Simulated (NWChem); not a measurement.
|  | SMILES | formula | geometry optimised at |
|---|---|---|---|
| A | [Si@@H]1(F)CN=C1 | C2H4FNSi | PBE0/def2-SVP |
| B | [C@@H]1(F)N=C[SiH2]1 | C2H4FNSi | PBE0/def2-SVP |
| C | N[Si@H](C#C)F | C2H4FNSi | PBE0/def2-SVP |
| D | [Ga]([NH2])([Cl])[NH2] | GaN2H4Cl | B3LYP/6-31G* (spherical d) |

**Question.** Rank by dipole moment, lowest first, as NWChem gives it at PBE/def2-SVP. Flexible species stand in one conformer each, which need not be the lowest.

**Answer.** A (0.68 D), C (2.05 D), B (2.39 D), D (3.24 D)
